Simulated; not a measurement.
Ionisation ladder of niobium, from Nb I to Nb XIII. Each ion is in the ground configuration listed by NIST, and IE = E(next ion) - E(this ion). Calculated with a radial shooting solver on a logarithmic mesh with Libxc functionals: Dirac Kohn-Sham, PBE, spin-unpolarised, spherical densities, finite nucleus; open shells fill j = l - 1/2 first; Fermi nuclear charge, rms radius 4.324 fm.

species	configuration	E (hartree)	IE, Delta-SCF (eV)	<r> HOMO (bohr)	IE, NIST (eV)	kind	error (eV)
Nb I	[Kr] 4d4 5s1	-3820.07571	6.609	2.21	6.759	exp.	-0.150
Nb II	[Kr] 4d4	-3819.83286	14.080	2.05	14.320	semi-emp.	-0.240
Nb III	[Kr] 4d3	-3819.31544	24.800	1.85	25.040	semi-emp.	-0.240
Nb IV	[Kr] 4d2	-3818.40407	37.020	1.71	37.61	exp.	-0.591
Nb V	[Kr] 4d1	-3817.04362	50.445	1.60	50.573	exp.	-0.128
Nb VI	[Kr]	-3815.18980	102.00	1.24	102.07	semi-emp.	-0.1
Nb VII	[Ar] 3d10 4s2 4p5	-3811.44141	119.96	1.21	119.1	exp.	+0.9
Nb VIII	[Ar] 3d10 4s2 4p4	-3807.03284	138.50	1.18	136	theory	+2.5
Nb IX	[Ar] 3d10 4s2 4p3	-3801.94293	157.56	1.15	159	semi-emp.	-1.6
Nb X	[Ar] 3d10 4s2 4p2	-3796.15270	180.22	1.11	180	theory	+0.2
Nb XI	[Ar] 3d10 4s2 4p1	-3789.52956	200.47	1.09	200.3	semi-emp.	+0.2
Nb XII	[Ar] 3d10 4s2	-3782.16251	248.05	1.02	246.1	semi-emp.	+2.0
Nb XIII	[Ar] 3d10 4s1	-3773.04678	270.09	1.01	268.59	exp.	+1.5

Reference values: NIST Atomic Spectra Database (exp. = measured, semi-emp. = semi-empirical, theory = theoretical value adopted there). Errors are taken from the NIST values before rounding. The ionisation energy per charge of the ion left behind rises most, in proportion, at Nb VI ([Kr]), from 10.089 to 17.000 eV. Against the entries that are not theoretical the mean signed error is -0.5 % and the largest -2.2 %. Spin polarisation and multiplet splitting are left out, so open shells lie too high by an amount that depends on their filling.

Beside tabulated values, note that spin-unpolarised runs miss the spin-polarisation part of the exchange energy of open shells.

Cost: 14 timed runs behind this took 0.09 to 5.3 s of wall time each (median 0.13 s), on one thread (processor not recorded).
